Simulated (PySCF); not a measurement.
C₂H₄BFO₂, SMILES [C@@H]1(B(OC1)F)O. Coordinates come from a PBE0-D3(BJ)/def2-SVP optimisation. The structure was generated by enumeration; whether it is a known compound was not checked. One conformer was computed; it need not be the lowest.

Calculation: PySCF with PBE0-D3(BJ)/def2-SVP.

Harmonic wavenumbers (cm⁻¹): 149, 174, 227, 345, 459, 620, 652, 795, 910, 990, 1041, 1126, 1172, 1184, 1210, 1289, 1347, 1434, 1477, 1555, 3080, 3089, 3159, 3899. Rotational constants (GHz): 5.398, 3.346, 2.214; symmetry number 1.

Task: Work out the zero-point energy and the ideal-gas rigid-rotor harmonic-oscillator thermochemistry at 298.15 K and 1 atm.

Result: ZPE = ½ Σ hcν = ½ × 31383 cm⁻¹ = 44.86 kcal/mol. H − E(el) = 49.11 kcal/mol. Entropy in cal/(mol K): translation 39.40, rotation 26.49, vibration 10.53, total 76.42. G − E(el) = 26.33 kcal/mol. Cp = 21.65 cal/(mol K). Modes under 150 cm⁻¹ make the vibrational entropy uncertain.
